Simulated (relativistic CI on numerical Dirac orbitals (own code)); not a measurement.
## Electric-dipole lines of No62+

Calculated at this level of theory: Dirac-Coulomb-Breit CI, orbitals from a KLI potential per configuration, model QED, unscaled Slater integrals (own radial code, finite nucleus).

Configuration list (outside the closed core [Ar] 3d10): 4s2.4p6.4d4, 4s2.4p6.4d3.4f, 4s2.4p5.4d5, 4s.4p6.4d5, 4s.4p6.4d4.4f, 4s2.4p6.4d2.4f.5s, 4s2.4p6.4d3.5s, 4s2.4p6.4d3.5p, 4s2.4p6.4d3.5d, 4s2.4p6.4d2.5s.5p, 4s2.4p6.4d3.5g, 4p6.4d6, 4p5.4d7, 4s2.4p6.4d2.5s2, 4s2.4p6.4d.4f.5s2, 4s.4p6.4d2.4f.5s2, 4s2.4p6.4d.5s2.5p. Double excitations out of closed p, d and f shells are left out; levels of such configurations are missing from the list, as are those of other unlisted configurations, and high levels can miss mixing partners.

| λ vac (Å) | Lower | Upper | A (s⁻¹) | gf | Branching (%) |
| --- | --- | --- | --- | --- | --- |
| 26.624 | 4s2.4p6.4d4 3F_4 [3] | 4s2.4p6.4d3.4f 3H°_4 [142] | 4.56e+12 | 4.36e+00 | 48.3 |
| 26.661 | 4s2.4p6.4d4 5D_2 [4] | 4s2.4p6.4d3.4f 3G°_3 [147] | 2.49e+12 | 1.86e+00 | 30.0 |
| 26.670 | 4s2.4p6.4d4 3P_0 [1] | 4s2.4p6.4d3.4f 3D°_1 [50] | 9.34e+12 | 2.99e+00 | 99.9 |
| 26.674 | 4s2.4p6.4d4 5D_1 [2] | 4s2.4p6.4d3.4f 3D°_2 [130] | 3.96e+12 | 2.11e+00 | 48.4 |
| 26.733 | 4s2.4p6.4d4 5D_1 [2] | 4s2.4p5.4d5 5P°_1 [127] | 8.37e+12 | 2.69e+00 | 98.5 |
| 26.765 | 4s2.4p6.4d4 3F_3 [5] | 4s2.4p6.4d3.4f 3G°_3 [147] | 5.31e+12 | 3.99e+00 | 64.0 |
| 26.768 | 4s2.4p6.4d4 5D_2 [4] | 4s2.4p6.4d3.4f 3D°_2 [141] | 4.84e+12 | 2.60e+00 | 59.8 |
| 26.872 | 4s2.4p6.4d4 3F_3 [5] | 4s2.4p6.4d3.4f 3H°_4 [142] | 4.87e+12 | 4.74e+00 | 51.5 |
| 26.872 | 4s2.4p6.4d4 3F_3 [5] | 4s2.4p6.4d3.4f 3D°_2 [141] | 2.65e+12 | 1.43e+00 | 32.7 |
| 26.884 | 4s2.4p6.4d4 5D_2 [4] | 4s2.4p6.4d3.4f 3D°_1 [140] | 8.06e+12 | 2.62e+00 | 97.1 |
| 27.040 | 4s2.4p6.4d4 3F_4 [3] | 4s2.4p6.4d3.4f 3I°_5 [133] | 7.65e+12 | 9.22e+00 | 99.9 |
| 27.101 | 4s2.4p6.4d4 3F_4 [3] | 4s2.4p6.4d3.4f 1G°_4 [131] | 4.43e+12 | 4.39e+00 | 67.4 |
| 27.162 | 4s2.4p6.4d4 3F_4 [3] | 4s2.4p6.4d3.4f 3D°_3 [129] | 1.83e+12 | 1.42e+00 | 31.7 |
| 27.311 | 4s2.4p6.4d4 5D_2 [4] | 4s2.4p6.4d3.4f 3D°_3 [129] | 3.31e+12 | 2.59e+00 | 57.4 |
| 27.358 | 4s2.4p6.4d4 3F_3 [5] | 4s2.4p6.4d3.4f 1G°_4 [131] | 2.13e+12 | 2.15e+00 | 32.4 |
| 27.407 | 4s2.4p6.4d4 3F_3 [5] | 4s2.4p6.4d3.4f 3D°_2 [130] | 2.93e+12 | 1.65e+00 | 35.8 |
| 28.685 | 4s2.4p6.4d4 5D_1 [2] | 4s2.4p6.4d3.4f 3P°_2 [93] | 1.60e+12 | 9.84e-01 | 60.9 |
| 29.131 | 4s2.4p6.4d4 3F_4 [3] | 4s2.4p6.4d3.4f 3G°_3 [94] | 1.40e+12 | 1.24e+00 | 67.1 |
| 30.628 | 4s2.4p6.4d4 1I_6 [11] | 4s2.4p5.4d5 3G°_5 [199] | 1.76e+12 | 2.72e+00 | 70.0 |
| 30.729 | 4s2.4p6.4d4 3H_5 [10] | 4s2.4p5.4d5 3G°_4 [195] | 1.55e+12 | 1.98e+00 | 64.1 |

Terms are leading LS components. Brackets give the number of a level in order of energy, since labels repeat. The list gives strong lines, with weight on those to low levels, without lines whose two gauges differ by over a factor of 2.5, among the lowest 200 of 2363 levels, so that lines to higher ones, which can be the strongest, are missing. Levels whose partners in the same complex of configurations lie outside the list can be far off, and so can their lines. Rates are taken at the computed energies, electric ones in the length gauge.

At this charge energies of transitions that change n are usually good to better than 1 %, and those within a shell (Δn = 0) to a few per cent.

LS names give the leading component of a level, which can be under half, so a name can repeat, a term be missing and a line seem to break the LS rules.

Time and hardware: the run behind this took 1.5 s of wall time on one thread of Arm Neoverse V2. The host was shared with other jobs, which can slow a run.
